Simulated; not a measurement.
A set of 12 reactions (redistribution), with CCSD(T)/CBS values in kJ/mol:

```json
{"reaction": "`[OH][Ga]([Cl])[O][SiH3]` + `FCO[SiH3]` → `[OH][GaH][O][SiH3]` + `FCO[SiH2]Cl`", "ΔE": "-4.4"}
{"reaction": "`F[SiH2]C[SiH](F)F` + `BNC=C` → `BN[SiH2]F` + `C=CC[SiH](F)F`", "ΔE": "-49.1"}
{"reaction": "`[SiH3][O][Sn][Br]` + `[F][Zn][Cl]` → `[F][Sn][O][SiH3]` + `[Cl][Zn][Br]`", "ΔE": "-40.7"}
{"reaction": "`BN(C=C)[SiH2]C` + `OB(O)[O][GeH3]` → `C[SiH2]OB(O)O` + `B[N]([GeH3])C=C`", "ΔE": "-33.1"}
{"reaction": "`F[SiH]([GaH2])[SeH]` + `[F][GeH2][O][SiH3]` → `F[SiH]([SeH])O[SiH3]` + `[F][GeH2][GaH2]`", "ΔE": "-89.9"}
{"reaction": "`F[Si](Cl)(Cl)[SiH2]Cl` + `NB(F)S` → `NB(F)[SiH2]Cl` + `F[Si](S)(Cl)Cl`", "ΔE": "3.6"}
{"reaction": "`[AlH2][CH2][SiH2][GeH3]` + `CCB(Cl)Cl` → `ClB(Cl)[SiH2][GeH3]` + `CC[CH2][AlH2]`", "ΔE": "90.9"}
{"reaction": "`BN(C=C)[SiH2]C` + `CB(N)Cl` → `BN(C=C)[SiH2]Cl` + `CB(C)N`", "ΔE": "-7.5"}
{"reaction": "`F[SiH]([GaH2])[SeH]` + `BSC=O` → `O=C[S][GaH2]` + `B[SiH](F)[SeH]`", "ΔE": "18.5"}
{"reaction": "`[I][GeH]([I])[I]` + `C[Si](F)(F)I` → `[I][Ge]([I])([I])[I]` + `C[SiH](F)F`", "ΔE": "0.1"}
{"reaction": "`C[Se][Se]C` + `C#[C][Ga]([F])[F]` → `C[Se][Ga]([F])[F]` + `C#C[Se]C`", "ΔE": "-13.2"}
{"reaction": "`C[Se][Se]C` + `C=[C](Cl)[AlH][SiH3]` → `C[Se][Se][SiH3]` + `C=[C](Cl)[AlH][CH3]`", "ΔE": "-98.7"}
```

Computed with an electronic-structure code on PBE0-D4/def2-TZVP structures; ΔE is electronic, products minus reactants. CCSD(T)/CBS is the MP2 limit (def2-TZVPP, def2-QZVPP) plus CCSD(T) − MP2 in def2-TZVPP, frozen cores. This one scheme is used for every species. DFT in def2-TZVPP. B3LYP here is the variant with VWN-RPA as its local correlation; programs differ in this. def2 core potentials past Kr. For Br, Ga, Ge, I, Se, Sn outer-core shells are correlated without core-valence functions, which leaves a few kJ/mol of doubt a bond. Scalar relativity is left out up to krypton. One conformer a species, not always the lowest. Close contacts that the SMILES don't draw, and that count in the energies: Se···B 2.25 Å in `B[SiH](F)[SeH]`.

(1) Give the mean, mean absolute and largest difference (level minus CCSD(T)/CBS, kJ/mol) for: PBE-D4, r2SCAN-D4, PBE0-D4, ωB97X-V, ωB97M-V, PBE, PBE0, B3LYP, HF/def2-TZVPP, MP2/def2-TZVPP, CCSD/def2-TZVPP, HF/def2-QZVPP, MP2/def2-QZVPP, MP2/CBS(def2). (Best estimate.)

The largest T1 diagnostic in the set is 0.018, for `BSC=O` (customary mark 0.02).

CCSD(T)/CBS is a level of theory with its own doubt, and the functionals carry their triple-zeta basis error, so these figures describe this set and don't rank the functionals.

## Answers

(1) The calculation gave: 
```tsv
level	mean	mean absolute	largest
PBE-D4	2.7	7.6	16.1
r2SCAN-D4	1.6	4.7	11.2
PBE0-D4	2.2	4.7	11.7
ωB97X-V	1.6	3.2	7.1
ωB97M-V	0.0	3.7	6.9
PBE	2.7	8.0	16.6
PBE0	2.2	5.5	12.1
B3LYP	0.9	4.5	-12.6
HF/def2-TZVPP	2.3	9.3	37.4
MP2/def2-TZVPP	-0.7	3.7	-8.6
CCSD/def2-TZVPP	1.6	2.7	7.4
HF/def2-QZVPP	2.3	9.4	38.1
MP2/def2-QZVPP	-1.6	3.3	-8.4
MP2/CBS(def2)	-2.3	3.8	-11.2
```

Wall-clock times of runs on species here (3 to 16 atoms): PBE-D4/def2-TZVPP single point (45 runs), 0.85 to 12 s each on 2 to 4 threads, plus one NVIDIA H100 GPU for 3 of the runs; r2SCAN-D4/def2-TZVPP single point (45 runs), 1.5 to 12 s each on 2 to 4 threads, plus one NVIDIA H100 GPU for 3 of the runs; B97M-V/def2-TZVPP single point (35 runs), 2.5 to 25 s each on 2 to 4 threads; CCSD(T)/def2-QZVPP single point (6 runs), 14 to 27 s each on one NVIDIA H100 GPU, with 2 threads; PBE0-D4/def2-TZVP relaxation (45 runs), 4.8 s to 2.9 min each on 2 to 4 threads, plus one NVIDIA H100 GPU for 5 of the runs; PBE0-D4/def2-TZVP vibrational analysis (33 runs), 14 s to 5.9 min each on 2 to 4 threads, plus one NVIDIA H100 GPU for one of the runs. They ran on various AMD EPYC, Arm Neoverse and Intel Xeon processors (where recorded). Some hosts and some GPUs were shared with other jobs. The program was a development build.
